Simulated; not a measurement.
O3+, configuration 1s1.75 2s2 2p1.25 (fractional occupations, a model configuration).

Method: Dirac Kohn-Sham, BLYP, spin-unpolarised, spherical densities, finite nucleus; open shells are shared between the two j in proportion to 2j + 1; Fermi nuclear charge, rms radius 2.6991 fm; computed with a radial shooting solver on a logarithmic mesh with Libxc functionals.

Energy parts (hartree):
| part | energy |
|---|---|
| total | -66.38995 |
| kinetic | 66.37134 |
| electron-nucleus | -146.67810 |
| Hartree | 20.17182 |
| exchange-correlation | -6.25501 |

Orbitals (lengths in bohr, moments of r in powers of bohr):
| orbital | occ. | eigenvalue (hartree) | <r> |
|---|---|---|---|
| 1s1/2 | 1.75 | -22.21780 | 0.1971 |
| 2s1/2 | 2 | -2.98614 | 0.9615 |
| 2p1/2 | 0.416667 | -2.46857 | 0.8941 |
| 2p3/2 | 0.833333 | -2.46600 | 0.8950 |

The highest occupied level is 2p3/2 at -67.103 eV. Summed over all electrons, <r^2> = 3.512 bohr^2, which gives a Langevin (diamagnetic) susceptibility term of -2.78 x 10^-6 cm^3/mol. The electron density at the nucleus is 296.2 e/bohr^3. The density falls to 0.001 e/bohr^3 at r = 2.33 bohr.

Timing: the run behind this took 0.05 s of wall time on one thread (processor not recorded).
